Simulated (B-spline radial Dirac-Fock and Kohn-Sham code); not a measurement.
Auger decay of the N3 hole in Sg⁷⁺

System: the Sg⁷⁺ ion, 1s2 2s2 2p6 3s2 3p6 3d10 4s2 4p6 4d10 4f14 5s2 5p6 5d10 5f13 6s2 6p6 (tabulated as the ground configuration, which this calculation does not bear out).

Input of the calculation (task.json; shells as n, l, electrons):

```json
{"items": [{
  "Z": 106,
  "q": 7,
  "cfg": [[1, 0, 2], [2, 0, 2], [2, 1, 6], [3, 0, 2], [3, 1, 6], [3, 2, 10], [4, 0, 2], [4, 1, 6], [4, 2, 10], [4, 3, 14], [5, 0, 2], [5, 1, 6], [5, 2, 10], [5, 3, 13], [6, 0, 2], [6, 1, 6]],
  "A": 269,
  "rrms": 5.9666,
  "do": ["binding", "quiet", "decay"],
  "holes": ["K", "L1", "L2", "L3", "M1", "M2", "M3", "M4", "M5", "N1", "N2", "N3", "N4", "N5", "N6", "N7"]
}]}
```

Launch: `python xray_run.py task.json out`

Calculated with a radial finite-basis atomic code, using one-electron (LDA, Dirac) transition rates at Dirac-Fock energies. Kinetic energies are configuration averages from the vacuum level; the two-hole energies are estimated from single-hole states.

```
transition  kinetic energy (eV)  width (meV)  share (%)
   N3-N4O5                20.94          337        3.7
   N3-N5O4                89.68         1390       15.3
   N3-N5O5                112.1         1630       18.0
   N3-N6O1                    –          157        1.7
   N3-N7O1                    –          363        4.0
   N3-N5P1                225.6          304        3.3
   N3-N5P2                262.7          300        3.3
   N3-N5O6                282.3          278        3.1
   N3-N7O2                    –          226        2.5
   N3-N5O7                286.5          332        3.7
   N3-N5P3                294.7          248        2.7
   N3-N6O3                    –          573        6.3
   N3-N7O3                    –          691        7.6
   N3-N7O7                    –          123        1.4
   N3-O3O5               1004.5          142        1.6
   N3-O3O7               1176.4          122        1.3
```

A dash stands for an energy that rests on an unreliable hole state.

Coster-Kronig rates are the weakest part of this model and often come out 1.5 to 2.5 times too large. The listed channels hold 80 % of the non-radiative rate. Summed by principal shells, of 9.08 eV in all: NNO 74.5 %, NNP 14.4 %, NOO 9.1 %, NOP 1.6 %, NNN 0.4 %.
